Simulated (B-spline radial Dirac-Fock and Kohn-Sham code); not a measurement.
Model: Dirac-Fock ΔSCF + Breit + QED. Program: a radial finite-basis atomic code. The model has no electron correlation.

**Question.** Identify the element and charge state from the binding energies below (tabulated ground configuration; the least bound level is included).

```csv
level,binding energy (eV)
L2,30840.9
M2,9169.9
M4,6866.2
M5,6564.3
N3,3101.9
N5,2692.2
"N6,7",2258.0
```

**Answer.** Lr⁴⁴⁺: Z = 103 with 59 electrons, [Kr] 4d10 4f13.

Values without a named source are computed, but for edge energies of neutral atoms, which are taken from tables.
